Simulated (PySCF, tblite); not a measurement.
C₆H₁₃NSeSi.
Numbering: `[CH3:1][CH2:2][Se:3][CH2:4][C@@H:5]([CH3:6])[SiH2:7][C:8]#[N:9]` (hydrogens: H10, H11, H12 on C1; H13, H14 on C2; H15, H16 on C4; H17 on C5; H18, H19, H20 on C6; H21, H22 on Si7)

Jobs on this species (22 atoms, 104 electrons) with PySCF (density fitting) and tblite. Hardware of each: one thread of an Intel Xeon at 2.50 GHz (shared host). Times come from a shared host and carry two figures at best.

```csv
level and settings,work,basis functions,SCF cycles,wall time
GFN2-xTB,Hessian by finite differences,–,–,–
GFN2-xTB,L-BFGS relaxation,–,–,–
PBE0/pcSseg-1,"shieldings, charges and field gradients",249,13,3.0 min
```

Problem. Fill in the missing figures.

Solution. 
